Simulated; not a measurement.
`[SiH3]N[CH2][GeH3]` + `[GeH3][TeH]` → `[GeH3][Te][GeH3]` + `CN[SiH3]`  (ligand exchange at a Ge–C bond)

Program: an electronic-structure code. Geometries: PBE0-D4/def2-TZVP. ΔE: electronic, gas phase. CBS: MP2 limit from def2 TZ/QZ plus the TZ coupled-cluster correction, frozen cores. Functionals use def2-TZVPP. B3LYP here is the variant with VWN-RPA as its local correlation; programs differ in this. HSE06 is defined as in plane-wave codes. def2 core potentials past Kr. For Ge, Te outer-core shells are correlated without core-valence functions, which leaves a few kJ/mol of doubt a bond. Scalar relativity is left out up to krypton. One conformer a species, not always the lowest.

`[SiH3]N[CH2][GeH3]`:

```xyz
13

Si   -2.195   -0.369    0.200
N    -0.488   -0.566    0.175
C     0.430    0.539    0.363
Ge    2.127    0.226   -0.589
H    -2.798   -1.685   -0.134
H    -2.754    0.090    1.508
H    -2.567    0.657   -0.810
H    -0.109   -1.465    0.431
H    -0.012    1.447   -0.059
H     0.642    0.759    1.419
H     1.886    0.220   -2.106
H     2.669   -1.154   -0.167
H     3.169    1.302   -0.233
```

`[GeH3][TeH]`:

Cartesian coordinates in Å:
```
Ge -0.318 -0.570 0.133
Te 0.088 1.955 0.145
H 0.820 -1.305 0.856
H -1.639 -0.770 0.887
H -0.445 -1.090 -1.306
H 1.495 1.780 -0.715
```

`[GeH3][Te][GeH3]`:

Z-matrix (Å, degrees):
```
Ge
Te 1 2.555
H 1 1.535 2 106.8
H 1 1.537 2 110.0 3 119.6
H 1 1.537 2 110.1 3 -119.6
Ge 2 2.555 1 91.9 3 -179.6
H 6 1.535 2 106.8 1 179.7
H 6 1.537 2 110.1 1 60.1
H 6 1.537 2 110.1 1 -60.6
```

`CN[SiH3]`:

Cartesian coordinates in Å:
```
C -0.824 1.076 -0.342
N -0.538 -0.171 0.335
Si 0.996 -0.938 0.272
H -1.641 1.609 0.152
H 0.054 1.725 -0.298
H -1.089 0.954 -1.401
H -1.347 -0.756 0.464
H 2.030 0.029 0.729
H 1.420 -1.410 -1.083
H 0.938 -2.119 1.173
```

| level | ΔE (kJ/mol) | difference from CCSD(T)/CBS |
| --- | --- | --- |
| LDA (SPW92) | -84.5 | 7.8 |
| PBE-D4 | -92.2 | 0.1 |
| revPBE-D4 | -89.6 | 2.7 |
| r2SCAN-D4 | -93.6 | -1.3 |
| B97M-V | -85.9 | 6.4 |
| PBE0-D4 | -95.6 | -3.3 |
| B3LYP-D4 | -92.8 | -0.5 |
| r2SCANh-D4 | -94.9 | -2.6 |
| r2SCAN0-D4 | -96.8 | -4.5 |
| HSE06-D4 | -96.1 | -3.8 |
| BHLYP-D4 | -98.9 | -6.6 |
| CAM-B3LYP-D4 | -87.8 | 4.5 |
| ωB97X-V | -89.8 | 2.5 |
| B2PLYP | -92.3 | 0.0 |
| PBE-QIDH | -96.3 | -4.0 |
| PBE | -91.5 | 0.8 |
| r2SCAN | -93.7 | -1.4 |
| B3LYP | -91.4 | 0.9 |
| r2SCANh | -95.0 | -2.7 |
| r2SCAN0 | -96.8 | -4.5 |
| HSE06 | -95.2 | -2.9 |
| BHLYP | -94.3 | -2.0 |
| CAM-B3LYP | -86.8 | 5.5 |
| LC-ωPBE | -88.7 | 3.6 |
| RPA@PBE/def2-TZVPP | -82.2 | 10.1 |
| HF/def2-SVP | -96.9 | -4.6 |
| MP2/def2-SVP | -94.3 | -2.0 |
| CCSD/def2-SVP | -89.9 | 2.4 |
| CCSD(T)/def2-SVP | -89.4 | 2.9 |
| HF/def2-TZVPP | -98.1 | -5.8 |
| MP2/def2-TZVPP | -94.7 | -2.4 |
| SCS-MP2/def2-TZVPP | -91.9 | 0.4 |
| CCSD/def2-TZVPP | -87.1 | 5.2 |
| CCSD(T)/def2-TZVPP | -87.0 | 5.3 |
| HF/def2-QZVPP | -98.5 | -6.2 |
| MP2/def2-QZVPP | -97.8 | -5.5 |
| SCS-MP2/def2-QZVPP | -94.7 | -2.4 |
| HF/CBS(def2) | -98.6 | -6.3 |
| MP2/CBS(def2) | -99.9 | -7.6 |
| CCSD/CBS(def2) | -92.3 | 0.0 |
| CCSD(T)/CBS | -92.3 | 0 |

Q: What do rigid-rotor, harmonic-oscillator terms from PBE0-D4/def2-TZVP frequencies (298.15 K, 1 bar) make of the CCSD(T)/CBS value? (Best estimate.)

A: the program gave: ΔZPE = +10.7 kJ/mol, ΔH = -80.7 kJ/mol, ΔS = 6 J/(mol·K), ΔG = -82.4 kJ/mol. Modes under 50 cm⁻¹ make the entropy rough.

Largest T1 diagnostic among the species: 0.011.

From BLYP to BHLYP (50 % exact exchange), in def2-TZVPP and without D4, ΔE moves by −5.6 kJ/mol. Leaving LDA and LC-ωPBE aside and taking each functional with its dispersion term where it has one, the values spread over 13.0 kJ/mol, from BHLYP-D4 to B97M-V. LDA lies +6.9 kJ/mol from PBE without D4. In def2-TZVPP, CCSD(T) changes the Hartree–Fock value by +11.1 kJ/mol (the triples alone add +0.1 kJ/mol) and MP2 changes it by +3.5 kJ/mol.

CCSD(T)/CBS has its own doubt, a few kJ/mol and more with outer-core shells, so smaller differences from it don't rank the levels.

Wall-clock times of runs on species here (6 to 13 atoms): revPBE-D4/def2-TZVPP single point (4 runs), 1.2 to 3.7 s each; HSE06-D4/def2-TZVPP single point (3 runs), 2.4 to 4.1 s each; r2SCANh-D4/def2-TZVPP single point (4 runs), 3.1 to 6.5 s each; B3LYP-D4/def2-TZVPP single point (4 runs), 2.8 to 8 s each; PBE0-D4/def2-TZVP relaxation (4 runs), 14 to 52 s each; PBE0-D4/def2-TZVP vibrational analysis (4 runs), 58 s to 2.8 min each. They ran on 2 to 4 threads of Arm Neoverse V1 (where recorded). Some hosts were shared with other jobs. The program was a development build.
